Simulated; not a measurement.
Total energies of AlMe2I (C2H6AlI) from the program at PBE-D4/def2-TZVPD, gas phase (1 Eh = 27.2114 eV = 2625.5 kJ/mol). The reference geometry is relaxed at PBE-D4/def2-SVP.

```
                 state   geometry  energy (Eh)
      charge 0 singlet  reference   -619.81502
     charge -1 doublet  reference   -619.80891
free Al atom (doublet)          –   -242.22767
 free C atom (triplet)          –    -37.79605
 free H atom (doublet)          –     -0.49962
 free I atom (doublet)          –   -297.66560
```

In the def2 sets I takes a core potential; there is no spin–orbit coupling.

**Question.** Work out the vertical electron affinity, to the doublet.

**Answer.** E(charge 0 singlet) − E(charge -1 doublet) = -619.81502 − (-619.80891) = -0.00611 Eh = -0.17 eV; negative, so the extra electron isn't bound.

**Question.** What is the binding energy per atom against free atoms?

**Answer.** Atoms: 1 × (-242.22767) + 2 × (-37.79605) + 6 × (-0.49962) + 1 × (-297.66560) = -618.48309 Eh. Binding: -618.48309 − (-619.81502) = 1.33193 Eh = 36.24 eV, or 3.62 eV for each of 10 atoms (no zero-point energy, no counterpoise term).

At PBE-D4/def2-TZVPD the highest occupied level of the charge -1 doublet lies above zero (up to 1.61 eV). By energy differences it is unbound by 0.17 eV (vertical, against the charge 0 singlet, at PBE-D4/def2-TZVPD) and held by the finite basis.

Time and hardware: of two timed runs behind this (PBE-D4/def2-TZVPD single point; inputs of 10 atoms), the shorter needed 3.1 s of wall time and the longer 29 s, on 2 threads of AMD EPYC 7R13. Launch command: `dft run in.yaml --threads 2 --pin off --events-out ev --progress --plain --max-ram 32768MiB --backend cpu`. The hosts were shared with other jobs. The program was a development build.
